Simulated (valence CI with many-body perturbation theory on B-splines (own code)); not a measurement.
Hs⁵⁺: electric-dipole lines

Level of theory: configuration interaction combined with many-body perturbation theory (CI+MBPT): three valence electrons over a frozen Dirac-Fock core [Rn] 5f14, a basis of 9 s, 9 p, 10 d, 8 f, 5 g, 3 h, 1 i functions for each j, with the one-electron correlation potential Σ1 (screened to all orders), the two-electron term Σ2, the three-electron term Σ3, Breit, model QED; selected single and double excitations, second order for the rest, scaled by the run's own slope (own B-spline code, finite nucleus).

No measured levels were compared; by estimate terms of the open shell hold to 2 to 4 % of their energy, and close levels can change places; different configurations can be misplaced against each other by 1,000 to 8,000 cm⁻¹. Core correlation moves these levels by up to 19000 cm⁻¹, and in measured spectra 5 to 20 % of such shifts remained as error; rates that hang on mixing are uncertain with them.

Lines 101 to 150 of 239 in falling wavelength, among levels below 24.538 eV, chosen from the strongest by gf and those to the six lowest levels. Wavelengths and rates use the calculated energies, so an error of 2000 cm⁻¹ moves a line at 781.8 Å by 1.6 % and its rate by three times that or more. Electric multipoles are in the length gauge, E1 and E2 with the static RPA response of the core. Weak lines are less certain than strong ones. Lines between different terms over intervals too small for the method are left out, as are lines whose strength nearly cancels. Where a level lies close to another of its J and parity, the split of strength between their lines is uncertain. The highest levels of a list are the least certain.

Levels are named by their leading jj configuration (3d3/2^4 stands for four electrons in 3d with j = 3/2), which in mixed levels can hold well under half, so a name can repeat and another be missing. Letters in brackets count levels of one name in rising energy.

```
λ vac (Å)                          Upper                       Lower   A (s⁻¹)  S (a.u.) with core polarisation  S without
    781.8          (6d5/2^2 7p1/2) J=3/2          (6d3/2^2 7s) J=5/2  8.30e+08                         7.83e-01   1.09e+00
    781.7          (6d5/2^2 7p1/2) J=7/2       (6d3/2 6d5/2^2) J=9/2  7.35e+08                         1.39e+00   1.94e+00
    778.5      (6d3/2^2 7p3/2) J=3/2 [a]          (6d3/2^2 7s) J=5/2  5.94e+08                         5.53e-01   7.32e-01
    777.7      (6d3/2 6d5/2 7p1/2) J=1/2       (6d3/2^2 6d5/2) J=3/2  1.89e+09                         8.79e-01   1.23e+00
    776.7         (6d5/2 7s 7p1/2) J=5/2  (6d3/2 6d5/2 7s) J=7/2 [a]  2.57e+08                         3.57e-01   5.21e-01
    775.8  (6d3/2 6d5/2 7p1/2) J=7/2 [b]       (6d3/2^2 6d5/2) J=9/2  1.20e+09                         2.21e+00   3.06e+00
    774.9      (6d3/2 6d5/2 7p3/2) J=9/2  (6d3/2 6d5/2 7s) J=7/2 [a]  3.83e+09                         8.80e+00   1.15e+01
    774.9      (6d3/2^2 7p3/2) J=3/2 [b]          (6d3/2^2 7s) J=1/2  3.67e+09                         3.37e+00   4.42e+00
    773.4  (6d3/2 6d5/2 7p3/2) J=7/2 [a]  (6d3/2 6d5/2 7s) J=7/2 [a]  8.29e+08                         1.51e+00   1.93e+00
    770.7          (6d3/2^2 7p3/2) J=5/2          (6d3/2^2 7s) J=5/2  1.39e+09                         1.89e+00   2.48e+00
    770.6          (6d5/2^2 7p1/2) J=9/2       (6d3/2 6d5/2^2) J=9/2  9.24e+08                         2.09e+00   2.91e+00
    770.0  (6d3/2 6d5/2 7p1/2) J=5/2 [b]       (6d3/2^2 6d5/2) J=3/2  3.97e+07                         5.37e-02   8.00e-02
    769.5          (6d5/2^2 7p1/2) J=3/2       (6d3/2 6d5/2^2) J=1/2  7.12e+08                         6.41e-01   8.80e-01
    768.5          (6d3/2^2 7p3/2) J=7/2          (6d3/2^2 7s) J=5/2  2.93e+09                         5.25e+00   6.78e+00
    765.7      (6d3/2 6d5/2 7p3/2) J=5/2  (6d3/2 6d5/2 7s) J=7/2 [a]  1.80e+09                         2.40e+00   3.23e+00
    765.2  (6d3/2 6d5/2 7p1/2) J=7/2 [b]       (6d3/2^2 6d5/2) J=7/2  1.25e+09                         2.22e+00   3.06e+00
    764.9          (6d5/2^2 7p1/2) J=7/2   (6d3/2 6d5/2^2) J=7/2 [a]  1.35e+09                         2.38e+00   3.28e+00
    764.6  (6d3/2 6d5/2 7p1/2) J=3/2 [a]   (6d3/2^2 6d5/2) J=5/2 [a]  7.80e+08                         6.89e-01   9.55e-01
    764.4  (6d3/2 6d5/2 7p1/2) J=3/2 [b]       (6d3/2^2 6d5/2) J=1/2  1.28e+08                         1.13e-01   1.48e-01
    763.0          (6d5/2^2 7p1/2) J=1/2             (6d5/2^3) J=3/2  1.82e+09                         7.97e-01   1.09e+00
    756.9      (6d3/2^2 7p3/2) J=3/2 [a]          (6d3/2^2 7s) J=3/2  3.37e+09                         2.88e+00   3.84e+00
    752.1         (6d3/2 7s 7p1/2) J=5/2   (6d3/2 6d5/2^2) J=3/2 [a]  6.77e+08                         8.53e-01   1.15e+00
    749.6          (6d3/2^2 7p3/2) J=5/2          (6d3/2^2 7s) J=3/2  1.31e+09                         1.63e+00   2.15e+00
    749.4      (6d3/2 6d5/2 7p3/2) J=3/2          (6d3/2^2 7s) J=1/2  1.06e+09                         8.82e-01   1.15e+00
    747.7  (6d3/2 6d5/2 7p1/2) J=3/2 [b]       (6d3/2^2 6d5/2) J=3/2  9.58e+08                         7.91e-01   1.08e+00
    747.2         (6d3/2 7s 7p1/2) J=1/2   (6d3/2 6d5/2^2) J=3/2 [a]  2.82e+09                         1.16e+00   1.57e+00
    746.2         (6d3/2 7s 7p1/2) J=5/2          (6d3/2^2 7s) J=5/2  2.01e+09                         2.47e+00   3.35e+00
    744.6     (6d3/2 7s 7p1/2) J=3/2 [b]   (6d3/2 6d5/2^2) J=3/2 [a]  5.88e+08                         4.79e-01   6.49e-01
    743.2  (6d3/2 6d5/2 7p1/2) J=5/2 [b]   (6d3/2^2 6d5/2) J=5/2 [a]  9.91e+08                         1.20e+00   1.63e+00
    742.7  (6d3/2 6d5/2 7p3/2) J=7/2 [b]  (6d3/2 6d5/2 7s) J=7/2 [a]  1.35e+09                         2.18e+00   2.89e+00
    740.3          (6d3/2^2 7p1/2) J=1/2             (6d3/2^3) J=3/2  2.55e+09                         1.02e+00   1.42e+00
    738.7     (6d3/2 7s 7p1/2) J=3/2 [b]          (6d3/2^2 7s) J=5/2  1.56e+09                         1.24e+00   1.72e+00
    734.3      (6d3/2^2 7p3/2) J=3/2 [b]   (6d3/2 6d5/2^2) J=5/2 [b]  8.33e+08                         6.51e-01   8.60e-01
    733.7          (6d3/2^2 7p3/2) J=5/2   (6d3/2 6d5/2^2) J=7/2 [a]  7.58e+08                         8.87e-01   1.19e+00
    728.1  (6d3/2 6d5/2 7p1/2) J=7/2 [b]   (6d3/2^2 6d5/2) J=5/2 [a]  2.43e+07                         3.71e-02   5.37e-02
    726.5          (6d3/2^2 7p3/2) J=5/2   (6d3/2^2 6d5/2) J=5/2 [b]  4.42e+08                         5.02e-01   6.35e-01
    726.3         (6d3/2 7s 7p1/2) J=5/2          (6d3/2^2 7s) J=3/2  3.72e+08                         4.22e-01   5.61e-01
    724.4          (6d3/2^2 7p3/2) J=7/2   (6d3/2^2 6d5/2) J=5/2 [b]  2.49e+08                         3.74e-01   5.02e-01
    723.0  (6d3/2 6d5/2 7p3/2) J=7/2 [a]   (6d3/2 6d5/2^2) J=5/2 [b]  4.81e+08                         7.18e-01   9.45e-01
    722.4  (6d3/2 6d5/2 7p1/2) J=3/2 [b]   (6d3/2^2 6d5/2) J=5/2 [a]  9.10e+08                         6.77e-01   9.43e-01
    721.7         (6d3/2 7s 7p1/2) J=1/2          (6d3/2^2 7s) J=3/2  5.62e+09                         2.08e+00   2.79e+00
    718.8      (6d3/2 6d5/2 7p3/2) J=9/2   (6d3/2 6d5/2^2) J=7/2 [b]  3.16e+08                         5.80e-01   7.57e-01
    717.5  (6d3/2 6d5/2 7p3/2) J=7/2 [a]   (6d3/2 6d5/2^2) J=7/2 [b]  2.97e+08                         4.33e-01   5.55e-01
    716.2      (6d3/2 6d5/2 7p3/2) J=5/2   (6d3/2 6d5/2^2) J=5/2 [b]  1.59e+09                         1.73e+00   2.24e+00
    711.4      (6d3/2 6d5/2 7p3/2) J=3/2   (6d3/2 6d5/2^2) J=5/2 [b]  6.21e+08                         4.42e-01   5.76e-01
    711.1  (6d3/2 6d5/2 7p1/2) J=5/2 [a]             (6d3/2^3) J=3/2  2.06e+07                         2.19e-02   2.95e-02
    704.6         (6d3/2 7s 7p1/2) J=5/2   (6d3/2^2 6d5/2) J=5/2 [b]  4.76e+08                         4.94e-01   6.51e-01
    702.6         (6d5/2 7s 7p1/2) J=5/2   (6d3/2 6d5/2^2) J=5/2 [a]  4.59e+08                         4.71e-01   5.96e-01
    698.0     (6d3/2 7s 7p1/2) J=3/2 [b]   (6d3/2^2 6d5/2) J=5/2 [b]  9.94e+08                         6.67e-01   8.60e-01
    696.0     (6d3/2 7s 7p1/2) J=3/2 [a]       (6d3/2^2 6d5/2) J=1/2  4.14e+06                         2.75e-03   2.55e-03
```

Cost: the run behind this took 4.3 min on one thread of Intel Xeon at 2.3 GHz. The host was shared with other jobs.
